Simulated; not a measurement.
Consider the ligand exchange at the Al–O bond: `[CH3][AlH][OH]` + `NBO` → `[CH3][AlH][O]BN` + H₂O.

Calculated with an electronic-structure code (gas phase, PBE0-D4/def2-TZVP geometries, no zero-point term in ΔE). CCSD(T)/CBS is the MP2 limit (def2-TZVPP, def2-QZVPP) plus CCSD(T) − MP2 in def2-TZVPP, frozen cores. This one scheme is used for every species. DFT in def2-TZVPP. B3LYP here is the variant with VWN-RPA as its local correlation; programs differ in this. One conformer a species, not always the lowest.

Is it downhill or uphill in electronic energy at CCSD(T)/CBS, and by how much? (Best estimate.)

The calculation gave: Downhill: ΔE = -0.04 eV.

What do these levels give: r2SCAN-D4, PBE0-D4, ωB97X-V, ωB97M-V, B2PLYP, PBE, r2SCAN, PBE0, B3LYP, HF/def2-TZVPP, MP2/def2-QZVPP, CCSD/CBS(def2)? (Best estimate.)

Computed: r2SCAN-D4 0.01, PBE0-D4 0.00, ωB97X-V 0.01, ωB97M-V 0.01, B2PLYP 0.01, PBE 0.05, r2SCAN 0.02, PBE0 0.02, B3LYP 0.01, HF/def2-TZVPP -0.05, MP2/def2-QZVPP -0.03, CCSD/CBS(def2) -0.04 eV.

Largest T1 diagnostic among the species: 0.012.

The D4 term adds −0.04 eV with B3LYP and −0.02 eV with PBE0; it sums over pairs of atoms, weighted by their polarisabilities, and B3LYP, whose exchange is more repulsive, gets the larger term. In def2-TZVPP, CCSD(T) changes the Hartree–Fock value by +0.03 eV (the triples alone add +0.00 eV) and MP2 changes it by +0.04 eV.

Wall times of runs on species here (3 to 12 atoms): PBE0-D4/def2-TZVPP single point (4 runs), 0.2 to 3.4 s each on 2 to 4 threads; PBE0-D4/def2-TZVP vibrational analysis (3 runs), 0.8 to 98 s each on 2 threads. The processor was Arm Neoverse V1 (where recorded). Some hosts were shared, and the program was a development build.
